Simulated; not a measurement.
Results of a calculation; reference values are marked as such.
The meitnerium ion Mt0.375+, 108.625 electrons, occupied as [Rn] 5f14 6d7 7s(up 1, down 0.625) (fractional occupations, a model configuration).

Level of theory: scalar-relativistic Kohn-Sham, r2SCAN, spin-polarised, spherical densities, finite nucleus; open shells are filled with parallel spins first (spin-orbit coupling, left out, can overturn this in heavy ions); meta-GGA in the generalised Kohn-Sham scheme; Fermi nuclear charge, rms radius 6.02 fm (estimated from 0.836 A^(1/3) + 0.57 fm) (a radial shooting solver on a logarithmic mesh with Libxc functionals).

Energy parts (eV):
part                       energy
total                 -1186275.27
kinetic                1534493.21
electron-nucleus      -3129407.10
Hartree                 426252.34
exchange-correlation    -17613.72

Orbitals (lengths in bohr, moments of r in powers of bohr):
orbital   occ.  eigenvalue (eV)   <1/r>
1s down      1        -178653.0   174.5
1s up        1        -178653.0   174.5
2s up        1        -35926.45   41.25
2s down      1        -35926.32   41.25
2p up        3        -27513.29   30.23
2p down      3        -27513.18   30.23
3s up        1        -9571.163   14.81
3s down      1        -9571.142   14.81
3p up        3        -7311.827   11.82
3p down      3        -7311.802   11.82
3d up        5        -5854.337   10.67
3d down      5        -5854.260   10.67
4s up        1        -2697.513   6.476
4s down      1        -2697.424   6.476
4p up        3        -1964.122   5.355
4p down      3        -1964.061   5.355
4d up        5        -1406.574   4.797
4d down      5        -1406.488   4.797
4f up        7        -877.7683   4.438
4f down      7        -877.6763   4.439
5s up        1        -678.7948   3.035
5s down      1        -678.5226   3.035
5p up        3        -438.7940   2.514
5p down      3        -438.5735   2.513
5d up        5        -238.4095   2.143
5d down      5        -238.2233   2.142
6s up        1        -117.0718   1.351
6s down      1        -116.2989   1.359
6p up        3         -55.6904   1.031
5f up        7         -53.9803   1.678
6p down      3         -53.9238   1.044
5f down      7         -53.6080   1.683
7s up        1         -11.9744  0.4940
6d up        5         -10.0411  0.6696
7s down  0.625          -9.8199  0.4671
6d down      2          -7.6400  0.6607

The highest occupied level is 6d down at -7.640 eV. The electron density at the nucleus is 3.073e+07 e/bohr^3 (large components only). Summed over all electrons, <r^2> = 76.40 bohr^2, which gives a Langevin (diamagnetic) susceptibility term of -60.5 x 10^-6 cm^3/mol. The spin density at the nucleus is 476.7 e/bohr^3 (1s 2.3, 2s -10.0, 3s 6.1, 4s 12.3, 5s 0.3, 6s -141.8, 7s 607.5). Spin moment in Bohr magnetons: 3.375.

The calculation behind this took 0.41 s (wall time) on one thread (processor not recorded).
